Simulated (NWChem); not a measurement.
|  | SMILES | formula | geometry optimised at |
|---|---|---|---|
| A | [AlH2][SH] | AlH3S | PBE0/def2-SVP |
| B | [Cl][GeH] | GeHCl, singlet | PBE0-D3(BJ)/def2-TZVP |
| C | [PbH][Br] | PbHBr, singlet | PBE0/def2-SVP |
| D | [NH2][GeH3] | GeNH5 | PBE-D3(BJ)/def2-SVP |

Problem. Rank by dipole moment, lowest first, as NWChem gives it at PBE/def2-TZVP; def2 core potentials past Kr.

Solution. A (0.90 D), D (1.22 D), B (1.59 D), C (3.53 D)
